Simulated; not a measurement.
Exchange energies: the exact (Fock) value of the Kohn-Sham orbitals and density-functional approximations, in hartree. Species: Ne9+ 1s1; Au [Xe] 4f14 5d10 6s1; Mc [Rn] 5f14 6d10 7s2 7p3. Calculated with a radial shooting solver on a logarithmic mesh with Libxc functionals: non-relativistic Kohn-Sham, PBE, spin-polarised, spherical densities, point nucleus. Every spin shell is full or empty, so the densities are truly spherical. Functionals are evaluated on that one density, not self-consistently.

| functional | Ne9+ | Au | Mc |
|---|---|---|---|
| exact | -3.11872 | -338.083 | -620.459 |
| LDA | -2.6756 | -325.30 | -600.25 |
| B88 | -3.0926 | -338.44 | -620.52 |
| PBE | -3.0547 | -337.06 | -618.22 |
| PBEsol | -2.9221 | -332.11 | -610.62 |
| revPBE | -3.1003 | -337.34 | -618.60 |
| PW91 | -3.0640 | -338.37 | -620.43 |
| PW86 | -3.1089 | -336.92 | -617.13 |
| SOGGA | -2.9151 | -332.09 | -610.59 |
| B86b | -3.0843 | -338.22 | -620.04 |
| G96 | -3.1069 | -339.78 | -623.21 |
| APBE | -3.1026 | -339.06 | -621.31 |
| TPSS | -3.1194 | -336.78 | -617.13 |
| SCAN | -3.1194 | -338.37 | -619.99 |
| Tao-Mo | -3.1197 | -335.39 | -615.19 |
| TASK | -3.1194 | -331.96 | -610.47 |

Timing: 3 timed runs behind this needed 0.04 to 0.35 s of wall time each, on one thread (processor not recorded).
